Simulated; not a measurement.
Saddle point of CH8Cl2OSi2, closed shell (CH₆Cl₂Si₂ ([CH3][Si]([SiH3])([Cl])[Cl]) + H₂O → CH₄Cl₂OSi ([CH3][Si]([OH])([Cl])[Cl]) + SiH₄; bonds formed: Si1–O7, Si2–H6; bonds broken: Si1–Si2, H6–O7), PBE0-D4/def2-TZVP structure:

Si1  (-0.810, 0.284, -0.448)
Si2  (1.124, -1.414, 0.650)
Cl3  (-1.235, -1.299, -1.688)
Cl4  (-2.511, 1.482, -0.874)
C5  (0.544, 1.476, -0.869)
H6  (-0.630, -0.637, 1.378)
O7  (-1.375, 0.132, 1.257)
H8  (1.826, -1.462, -0.667)
H9  (2.141, -0.921, 1.634)
H10  (0.838, -2.840, 1.008)
H11  (1.491, 0.972, -1.054)
H12  (0.251, 2.063, -1.742)
H13  (0.666, 2.158, -0.022)
H14  (-2.322, 0.006, 1.436)
(Å)

Energies are electronic, without zero-point energy. Barriers and step energies count from the start structure reached by relaxing down the imaginary mode; all methods use the PBE0-D4 structures, on which another method's saddle can fall below an end. Computed with an electronic-structure code (basis: def2-TZVPP, with def2-QZVPP for the basis limit); correlated methods freeze the cores. B3LYP uses VWN-RPA correlation. Extrapolation: Hartree–Fock as exp(−7.88 √X), correlation as X^−2.97.

```
      method  barrier (kJ/mol)  step energy (kJ/mol)
       SPW92             120.5                 -81.0
      PBE-D4                 ?                 -81.0
     BLYP-D4             173.2                 -96.3
   r2SCAN-D4             166.1                -100.3
      B97M-V                 ?                -103.6
     PBE0-D4             170.8                 -88.4
    B3LYP-D4             184.6                -101.5
  r2SCAN0-D4             176.6                -102.4
    BHLYP-D4             204.1                -109.2
CAM-B3LYP-D4             188.1                -109.3
     wB97X-V             189.1                -101.6
     wB97M-V             177.7                -104.9
      B2PLYP             189.3                -109.2
    PBE-QIDH             182.0                -100.3
  RPA on PBE             189.6                -105.9
          HF                 ?                -133.1
         MP2             183.5                -107.6
        CCSD             201.4                -108.2
     CCSD(T)             189.6                -104.1
```

Task: Fill in the withheld barriers. (An estimate is asked for; the value comes from the calculation.)

Result: The calculation gives: PBE-D4 155.2; B97M-V 177.9; HF 252.6 kJ/mol. Each is the energy of the saddle less that of the start structure, by the same method.

For comparison, the barrier by CCSD(T) at an estimated basis limit (MP2 extrapolated from triple and quadruple zeta, plus CCSD(T) − MP2 in triple zeta) is 188.3 kJ/mol.

T1 diagnostic: at most 0.012.

Labels in which every atom is bracketed show which atoms are joined, not bond orders.

For scale, one of the runs: CCSD(T)/def2-TZVPP, 342 basis functions, launched by `dft run in.yaml --threads 4 --pin off --events-out ev --progress --plain --max-ram 66560MiB --backend cuda --devices 0, --max-vram 37GiB`. Time: 15 s of wall clock on 4 CPU threads of an AMD EPYC 7R13 and a share of one NVIDIA H100; the host was shared. Peak host memory: 0.86 GiB.
